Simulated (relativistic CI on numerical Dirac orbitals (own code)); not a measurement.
Electric-dipole transitions in Md93+

These numbers are calculated, not measured: Dirac-Coulomb-Breit CI, KLI orbitals optimised for each configuration, model QED (radiative potential, 1s self-energy scaled to tabulated hydrogen-like ionisation energies), unscaled Slater integrals (own radial code, finite nucleus).

Configurations in the expansion (outside the closed core 1s2): 2s2 2p4, 2s 2p5, 2p6, 2s2 2p3 3s, 2s2 2p3 3p, 2s2 2p3 3d, 2p5 3s, 2p5 3p, 2p5 3d, 2s 2p4 3s, 2s 2p4 3p, 2s 2p4 3d, 2s2 2p3 4s, 2s2 2p3 4p, 2s2 2p3 4d, 2s2 2p3 4f, 2s2 2p2 3s2, 2s2 2p2 3s 3p, 2s2 2p3 5s, 2s2 2p2 3s 3d, 2s2 2p3 5p, 2s2 2p2 3p2, 2s2 2p3 5d, 2s2 2p3 5f, 2s2 2p3 5g, 2s2 2p2 3p 3d, 2s 2p4 4s, 2s 2p3 3s2, 2s2 2p2 3d2, 2s 2p4 4p, 2s 2p4 4d, 2s 2p4 4f, 2s 2p3 3s 3p, 2s 2p3 3s 3d, 2s 2p3 3p2, 2s 2p3 3p 3d. Levels of other configurations are missing.

| λ vac (nm) | Lower | Upper | A (s⁻¹) | E lower (Ry) | E upper (Ry) |
| --- | --- | --- | --- | --- | --- |
| 0.05067 | 2s2 2p4 1D_2 [4] | 2s2 2p3 3d 3F°_3 [278] | 7.34e+15 | 466.80 | 2265.17 |
| 0.05087 | 2s2 2p4 3P_2 [1] | 2s2 2p3 3d 3P°_1 [88] | 7.27e+15 | 0.00 | 1791.44 |
| 0.05088 | 2s2 2p4 3P_2 [1] | 2s2 2p3 3d 3D°_2 [87] | 8.19e+15 | 0.00 | 1791.10 |
| 0.05088 | 2s2 2p4 3P_2 [1] | 2s2 2p3 3d 3F°_3 [86] | 9.79e+15 | 0.00 | 1791.08 |
| 0.05088 | 2s2 2p4 1S_0 [2] | 2s2 2p3 3d 3D°_1 [94] | 8.11e+15 | 7.33 | 1798.25 |
| 0.05089 | 2s 2p5 3P°_2 [5] | 2s 2p4 3d 3D_2 [346] | 7.41e+15 | 515.92 | 2306.67 |
| 0.05091 | 2s 2p5 1P°_1 [6] | 2s 2p4 3d 3F_2 [363] | 9.53e+15 | 526.01 | 2316.00 |
| 0.06701 | 2s2 2p4 3P_1 [3] | 2s2 2p3 3d 3P°_2 [109] | 3.07e+15 | 465.74 | 1825.62 |
| 0.06705 | 2s2 2p4 1D_2 [4] | 2s2 2p3 3d 3F°_3 [110] | 3.57e+15 | 466.80 | 1825.96 |
| 0.06705 | 2s2 2p4 3P_0 [7] | 2s2 2p3 3d 1P°_1 [312] | 1.07e+16 | 938.22 | 2297.26 |
| 0.06711 | 2s 2p5 3P°_2 [5] | 2s 2p4 3d 3D_3 [135] | 4.46e+15 | 515.92 | 1873.88 |
| 0.06711 | 2s 2p5 3P°_1 [9] | 2s 2p4 3d 3D_2 [389] | 8.16e+15 | 987.30 | 2345.07 |
| 0.06726 | 2s2 2p4 1D_2 [4] | 2s2 2p3 3d 1D°_2 [107] | 6.88e+15 | 466.80 | 1821.57 |
| 0.06727 | 2s2 2p4 1D_2 [4] | 2s2 2p3 3d 1F°_3 [106] | 6.44e+15 | 466.80 | 1821.53 |
| 0.06727 | 2s2 2p4 3P_1 [3] | 2s2 2p3 3d 3D°_2 [104] | 6.60e+15 | 465.74 | 1820.39 |
| 0.06733 | 2s2 2p4 3P_2 [1] | 2s2 2p3 3d 3D°_3 [25] | 8.50e+15 | 0.00 | 1353.44 |
| 0.06740 | 2s2 2p4 3P_2 [1] | 2s2 2p3 3d 3D°_2 [24] | 3.77e+15 | 0.00 | 1351.96 |
| 0.06747 | 2s 2p5 1P°_1 [6] | 2s 2p4 3d 1D_2 [138] | 8.34e+15 | 526.01 | 1876.73 |
| 0.06756 | 2s 2p5 3P°_2 [5] | 2s 2p4 3d 3P_2 [132] | 6.87e+15 | 515.92 | 1864.77 |
| 0.06761 | 2s2 2p4 1S_0 [2] | 2s2 2p3 3d 1P°_1 [26] | 5.27e+15 | 7.33 | 1355.12 |
| 0.06763 | 2s 2p5 3P°_2 [5] | 2s 2p4 3d 3D_3 [130] | 4.99e+15 | 515.92 | 1863.45 |
| 0.19034 | 2s2 2p3 3p 3D_3 [15] | 2s2 2p3 4d 3F°_4 [75] | 5.33e+14 | 1308.92 | 1787.67 |
| 0.19458 | 2s2 2p3 3d 3D°_2 [19] | 2s2 2p3 4f 3F_3 [82] | 8.43e+14 | 1321.76 | 1790.09 |
| 0.19477 | 2s2 2p3 3d 3F°_3 [20] | 2s2 2p3 4f 3G_4 [84] | 1.06e+15 | 1322.48 | 1790.35 |
| 0.20462 | 2s2 2p3 3d 3F°_4 [23] | 2s2 2p3 4f 3G_5 [91] | 1.08e+15 | 1350.62 | 1795.97 |
| 0.20524 | 2s2 2p3 3d 3D°_2 [24] | 2s2 2p3 4f 3F_3 [90] | 8.63e+14 | 1351.96 | 1795.97 |
| 0.20596 | 2s2 2p3 3d 3D°_3 [25] | 2s2 2p3 4f 3F_4 [89] | 9.51e+14 | 1353.44 | 1795.88 |
| 0.44359 | 2s2 2p3 4f 3G_4 [84] | 2s2 2p3 5g 3H°_5 [163] | 3.28e+14 | 1790.35 | 1995.78 |
| 0.45212 | 2s2 2p3 4f 3F_4 [89] | 2s2 2p3 5g 3G°_5 [167] | 3.10e+14 | 1795.88 | 1997.44 |
| 0.45220 | 2s2 2p3 4f 3G_5 [91] | 2s2 2p3 5g 3H°_6 [169] | 3.32e+14 | 1795.97 | 1997.49 |

Terms are leading LS components. Brackets give the number of a level in order of energy, since labels repeat. The list gives strong lines, with weight on those to low levels, without lines whose two gauges differ by over a factor of 2.5, among the lowest 392 of 1883 levels, so that lines to higher ones, which can be the strongest, are missing. Levels whose partners in the same complex of configurations lie outside the list can be far off, and so can their lines. Rates are taken at the computed energies, electric ones in the length gauge.

At this charge energies of transitions that change n are usually good to better than 1 %, and those within a shell (Δn = 0) to a few per cent.

LS names give the leading component of a level, which can be under half, so a name can repeat, a term be missing and a line seem to break the LS rules.

The calculation behind this took 3 s (wall time) on one thread (processor not recorded).
